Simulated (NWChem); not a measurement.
```
             SMILES  formula  geometry optimised at
-  ----------------  -------  ---------------------
A             B(C)I    CH4BI          PBE0/def2-SVP
B        [SeH][TeH]   H2TeSe          PBE0/def2-SVP
C      [SH][Ba][Cl]   BaHSCl          PBE0/def2-SVP
D  [O+]#[C-]->[AgH]    CHAgO          PBE0/def2-SVP
```

### Question
Rank by vertical ionisation energy (ΔSCF), lowest first, as NWChem gives it at r2SCAN/def2-SVPD; def2 core potentials past Kr. Flexible species stand in one conformer each, which need not be the lowest.

### Answer
C (8.32 eV), B (8.79 eV), D (9.09 eV), A (9.59 eV)
